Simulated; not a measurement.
Polarisabilities and homonuclear dispersion coefficients (atomic units). Calculated with a radial shooting solver on a logarithmic mesh with Libxc functionals: scalar-relativistic Kohn-Sham, LB94 model potential, spin-polarised, spherical densities, finite nucleus; open shells are filled with parallel spins first (spin-orbit coupling, left out, can overturn this in heavy ions); Fermi nuclear charge, rms radius of each element as measured or else 0.836 A^(1/3) + 0.57 fm. Response by self-consistent Sternheimer equations with the Hartree and adiabatic LDA kernel, the relativistic mass of each level held fixed and spin-orbit coupling left out. For heavy and open-shell atoms this level of theory can miss by tens of per cent. "Uncoupled" leaves out the induced potential. Quadrupole and octupole values are given only where no p, d or f shell is open.

species,configuration,alpha1 (bohr^3),"alpha1, uncoupled",alpha2 (bohr^5),alpha3 (bohr^7),C6,C8,recommended alpha1
Cu+,[Ar] 3d10,5.923,8.018,35.66,150.5,19.56,345.9,-
Dy,[Xe] 4f10 6s2,114.2,204.0,-,-,1498,-,163 +/- 15
Hg3+,[Xe] 4f14 5d9,5.568,8.966,-,-,32.65,-,-
Bi+,[Hg] 6p2,24.89,39.12,-,-,222.7,-,-
Rf3+,[Rn] 5f14 7s1,13.47,21.93,885.9,508.1,85.55,2540,-
Er2+,[Xe] 4f12,7.256,16.55,-,-,38.09,-,-
Ge,[Ar] 3d10 4s2 4p2,38.02,53.15,-,-,308.5,-,40 +/- 1

Recommended values: Schwerdtfeger and Nagle, table of static dipole polarisabilities (2023 update), measured or computed.

Run times: 7 timed runs behind this took 1.9 to 7.3 s of wall time each (median 3.8 s), on one thread (processor not recorded).
